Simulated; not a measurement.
The nobelium ion No92+, configuration [Ne]. Method: scalar-relativistic Kohn-Sham, LB94 model potential, spin-polarised, spherical densities, finite nucleus; Fermi nuclear charge, rms radius 5.9 fm (estimated from 0.836 A^(1/3) + 0.57 fm); computed with a radial shooting solver on a logarithmic mesh with Libxc functionals. Some entries of the table are withheld. Estimate them.

orbital  occ.  eigenvalue (eV)  <1/r> (bohr^-1)  <r> (bohr)
1s          2              (1)              (2)         (3)
2s          2        -39188.27              (4)         (5)
2p          6        -33228.70              (6)     0.04612

Answer. 
(1) 1s eigenvalue (eV): -160778.5
(2) 1s <1/r> (bohr^-1): 150.1
(3) 1s <r> (bohr): 0.01159
(4) 2s <1/r> (bohr^-1): 35.85
(5) 2s <r> (bohr): 0.04812
(6) 2p <1/r> (bohr^-1): 28.02

Time and hardware: the calculation behind this took 0.09 s on one thread (processor not recorded).
